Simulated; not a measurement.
Input:

```yaml
crystal:
  periodic: [false, false, false]
  atoms:
    - { symbol: Sn, position_ang: [0.253809, 0.0, -0.46316] }
    - { symbol: Cl, position_ang: [1.316171, 0.0, 2.012579] }
    - { symbol: H, position_ang: [1.854547, 0.0, 0.414049] }
    - { symbol: H, position_ang: [-0.815964, 1.36909, -0.347534] }
    - { symbol: H, position_ang: [-0.815964, -1.36909, -0.347534] }
basis:
  gaussian: { orbitals: def2-TZVP }
hamiltonian:
  xc: pbe
md:
  timestep: 0.5
  n_steps: 200
  ensemble: nve
  temperature: 300.0
  initial_velocities: maxwell_boltzmann
  seed: 2633
```

Run as:

```bash
$ dft run input.yaml --threads 2 --pin off --max-ram 3072MiB --backend cpu --events-out ev --progress --plain --runs-dir out
```

Hardware: 2 threads of Arm Neoverse V1, on a shared host.

**Question.** Roughly how long does this run take, and how much memory?

**Answer.** 4.2 min, with a peak of 0.16 GiB, for 201 ionic steps.
